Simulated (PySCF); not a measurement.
Method: B3LYP-D3(BJ)/def2-TZVP // PBE-D3(BJ)/def2-SVP in PySCF 2.14.0. Gas-phase values, no solvent. One relaxed conformer stands for a flexible species; it need not be the lowest. B3LYP has the VWN-RPA correlation part, as in Gaussian. 

Reference species: [Cd(NH2)2] (neutral, multiplicity 1).

- mean distance from the central atom to its bonded neighbours: 2.022 Å
- charge on the central atom (Mulliken): 0.75 e
- coordination number: 2

After one change: the mean distance from the central atom to its bonded neighbours drops by 0.017 Å; the charge on the central atom (Mulliken) goes up by 0.05 e; the coordination number hardly moves.

Q: Which change was made? The new species is one of these.
(A) [Cd(NH2)(Cl)]
(B) [Cd(NH2)(OCH3)]
(C) [Cd(NH2)(Br)]
(D) [Cd(NH2)(CH3)]

A: B, [Cd(NH2)(OCH3)]
